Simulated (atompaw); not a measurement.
# LDA (PW92) PAW (atompaw) dataset for lanthanum, scalar-relativistic all-electron reference.

- Element: La
- Generator: atompaw 4.2.0.5
- Type: PAW
- Functional: LDA (PW92)
- Relativity: scalar-relativistic
- Frozen core: [Kr] 4d10
- Valence charge: 11
- Reference configuration: 4f0 5s2 5p6 5d1 6s2 6p0
- Partial waves: 5s (bound): rc 2.90 bohr; 6s (bound): rc 3.00 bohr; 5p (bound): rc 3.00 bohr; 6p (bound, empty): rc 3.00 bohr; 5d (bound): rc 3.00 bohr; 5d channel at 0.15 Ry: rc 3.00 bohr; 4f (bound, empty): rc 1.65 bohr; 4f channel at 0.2 Ry: rc 1.65 bohr
- Local potential: troulliermartins scheme with l = 4 at -0.5 Ry, radius 2.15 bohr
- Core correction: smooth core density matched at 2.80 bohr
- Augmentation charge: besselshape compensation charge, radius 2.90 bohr; PAW radius 3.00 bohr; waves and projectors: custom polynom2 7 10 vanderbiltortho

All-electron outer shells of the reference configuration (LDA (PW92), scalar-relativistic, ld1.x):

```json
{"shell": "4p", "level (eV)": "-199.61", "outermost node (bohr)": "0.34", "outermost maximum (bohr)": "0.63"}
{"shell": "4d", "level (eV)": "-103.83", "outermost node (bohr)": "0.32", "outermost maximum (bohr)": "0.68"}
{"shell": "5s", "level (eV)": "-39.07", "outermost node (bohr)": "0.77", "outermost maximum (bohr)": "1.41"}
{"shell": "5p", "level (eV)": "-22.48", "outermost node (bohr)": "0.83", "outermost maximum (bohr)": "1.58"}
{"shell": "4f", "level (eV)": "-4.59", "outermost node (bohr)": "–", "outermost maximum (bohr)": "0.75"}
{"shell": "6s", "level (eV)": "-3.81", "outermost node (bohr)": "1.86", "outermost maximum (bohr)": "3.74"}
{"shell": "5d", "level (eV)": "-3.20", "outermost node (bohr)": "0.95", "outermost maximum (bohr)": "2.24"}
{"shell": "6p", "level (eV)": "-1.41", "outermost node (bohr)": "2.20", "outermost maximum (bohr)": "4.93"}
```

Task: Estimate the cutoffs (Ry, on a coarse ladder) from which the occupation-weighted sum of valence levels, in a spherical-Bessel basis at the reference potential, stays within 10 and 1 mRy of its value at 400 Ry.

Result: 21 Ry and 45 Ry. The cutoffs count occupied waves only; the empty 4f level needs 45 Ry at the loose tolerance.

Task: What does a ghost test show?

Result: Ghost state, extra bound levels that the all-electron valence spectrum of the same l lacks: s at -6.0 eV. A true bound ghost makes a file unfit for plane-wave use.

Task: Is the overlap operator S = 1 + Σ q|β⟩⟨β| positive definite (Bessel basis up to 400 Ry)?

Result: Yes: its lowest eigenvalue is 0.66 (s channel).

Cost: the atompaw run behind this took 22 s of wall time on one thread (processor not recorded).
